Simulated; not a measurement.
`[NH2][GaH2]` + `CNC` → `C[N](C)[GaH2]` + NH₃ at 500 K and 1 bar (ligand exchange at a Ga–N bond).

Calculated with an electronic-structure code (gas phase, PBE0-D4/def2-TZVP geometries, no zero-point term in ΔE). CCSD(T)/CBS adds triple-zeta CCSD(T) − MP2 to the extrapolated MP2 energy (def2 sets, frozen cores). This one scheme is used for every species. For Ga outer-core shells are correlated without core-valence functions, which leaves a few kJ/mol of doubt a bond. Scalar relativity is left out up to krypton.

```json
{"species": "`[NH2][GaH2]`", "CCSD(T)/CBS energy (Eh)": "-1981.05479", "H − E (kJ/mol)": "130.3", "S (J/(mol·K))": "302.1"}
{"species": "`CNC`", "CCSD(T)/CBS energy (Eh)": "-135.00321", "H − E (kJ/mol)": "273.8", "S (J/(mol·K))": "313.8"}
{"species": "`C[N](C)[GaH2]`", "CCSD(T)/CBS energy (Eh)": "-2059.55128", "H − E (kJ/mol)": "295.6", "S (J/(mol·K))": "386.8"}
{"species": "NH₃", "CCSD(T)/CBS energy (Eh)": "-56.50880", "H − E (kJ/mol)": "108.2", "S (J/(mol·K))": "211.8"}
```

H − E and S are ideal-gas, rigid-rotor, harmonic terms from PBE0-D4/def2-TZVP. 1 Eh = 2625.50 kJ/mol, R = 8.31446 J/(mol·K).

Q: By hand: ΔE, ΔH, ΔS and ΔG.

A: ΔE = (-2059.55128) + (-56.50880) − (-1981.05479) − (-135.00321) = -0.00208 Eh = -5.5 kJ/mol. Δ(H − E) = 295.6 + 108.2 − 130.3 − 273.8 = -0.3, so ΔH = -5.8 kJ/mol. ΔS = 386.8 + 211.8 − 302.1 − 313.8 = -17.3 J/(mol·K). ΔG = -5.8 − 500 × (-17.3)/1000 = 2.9 kJ/mol.

Q: By hand: the equilibrium constant, and the temperature at which ΔG would vanish if ΔH and ΔS stayed fixed.

A: log₁₀ K = −ΔG/(RT ln 10) = -0.3. ΔG = 0 at ΔH/ΔS = 335 K, though so small a ΔH makes that figure unsure.

TΔS isn't small against ΔH here. The sign of ΔG lies within the doubt. A doubt of 5 kJ/mol in ΔE shifts log₁₀ K by 0.5 here. These are equilibria of isolated gas molecules and say nothing of rates. Largest T1 diagnostic: 0.015 (customary marks: 0.02 for closed shells, 0.045 for open ones).

Wall-clock times of runs on species here (4 to 12 atoms): PBE0-D4/def2-TZVP relaxation (4 runs), 2.3 to 25 s each; PBE0-D4/def2-TZVP vibrational analysis (4 runs), 7.5 s to 2.8 min each. They ran on 2 to 4 threads of various AMD EPYC and Arm Neoverse processors (where recorded). Some hosts were shared, and the program was a development build.
